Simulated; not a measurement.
Cost and result up the ladder for (Me2Ga-mu-NH2)3 (C6H24Ga3N3) (36 atoms). Charge 0, multiplicity 1. Geometry: PBE-D4/def2-SVP.

```csv
atom,x (Å),y (Å),z (Å)
Ga1,-0.9541,1.3730,1.0942
C2,-2.7414,2.0091,0.4857
C3,-0.0831,2.0528,2.7521
N4,0.3306,1.5846,-0.4686
Ga5,0.2421,0.2717,-2.0179
C6,-1.6578,-0.1234,-2.4687
C7,1.5821,0.8681,-3.3713
N8,0.9870,-1.3936,-1.1151
Ga9,0.7491,-1.6936,0.8845
C10,0.3287,-3.6264,1.1496
C11,2.2692,-0.7722,1.7840
N12,-0.9706,-0.6580,1.2048
H13,-3.5087,1.8354,1.2688
H14,-2.7281,3.1013,0.2857
H15,-3.0795,1.5017,-0.4401
H16,-0.7099,1.8448,3.6449
H17,0.0503,3.1539,2.7031
H18,0.9124,1.5972,2.9262
H19,1.2975,1.6113,-0.1119
H20,0.1829,2.5258,-0.8637
H21,-1.7166,-0.8045,-3.3429
H22,-2.2086,0.8015,-2.7363
H23,-2.2104,-0.6032,-1.6347
H24,1.6737,0.1321,-4.1973
H25,2.5912,1.0011,-2.9277
H26,1.2911,1.8363,-3.8299
H27,1.9979,-1.4405,-1.3107
H28,0.5948,-2.2080,-1.6104
H29,0.0777,-3.8453,2.2086
H30,1.1953,-4.2665,0.8822
H31,-0.5329,-3.9529,0.5301
H32,2.4508,0.2485,1.3884
H33,2.0916,-0.6731,2.8744
H34,3.2069,-1.3516,1.6558
H35,-1.3010,-0.9121,2.1483
H36,-1.7002,-1.0254,0.5759
```

The program on 2 threads of AMD EPYC 7R13 on a shared host and a share (18 GiB) of an NVIDIA H100 80GB HBM3. Times are rough, and most runs start from the orbitals of an earlier one. r2SCAN0-D4/def2-TZVP serves as the yardstick here, not as an exact answer. Differences are given only for rows in sets of like size (and for xTB, whose basis is part of the method), since another set adds its own error. Binding counts from free atoms at the same level (Ga doublet, C triplet, N quartet, H doublet; other spins of the atoms weren't run), without zero-point energy or a counterpoise term.

Correlated methods freeze 36 core orbitals; core or outer-core shells of Ga are correlated, in sets that lack core-valence functions. Single mean-field runs in def2-TZVP are fitted with def2-universal-jkfit.

Correlated methods converge slowly with the basis.

| level | functions | binding energy per atom (eV) | difference from r2SCAN0-D4/def2-TZVP (eV) |
| --- | --- | --- | --- |
| LDA (SPW92)/def2-TZVP | 567 | 4.18 | 0.52 |
| PBE0-D4/def2-SVP | 342 | 3.73 | – |
| PBE0-D4/def2-TZVP (with forces) | 567 | 3.70 | 0.04 |
| B97M-V/def2-TZVP | 567 | 3.69 | 0.02 |
| PBE-D4/def2-TZVP | 567 | 3.74 | 0.08 |
| r2SCAN-D4/def2-TZVP (with forces) | 567 | 3.70 | 0.04 |
| MP2/def2-TZVP | 567 | 3.61 | -0.05 |
| r2SCAN0-D4/def2-TZVP | 567 | 3.67 | 0.00 |
| PBE-D4/def2-SVP | 342 | 3.77 | – |

Task: Estimate how long each takes.

Result: PBE0-D4/def2-SVP 4.4 s; LDA (SPW92)/def2-TZVP 4.8 s; PBE-D4/def2-SVP 4.9 s; PBE0-D4/def2-TZVP (with forces) 6 s; PBE-D4/def2-TZVP 6.5 s; r2SCAN0-D4/def2-TZVP 6.5 s; r2SCAN-D4/def2-TZVP (with forces) 7.5 s; MP2/def2-TZVP 7.5 s; B97M-V/def2-TZVP 8 s. On shared hardware such times vary by a factor of up to 3.
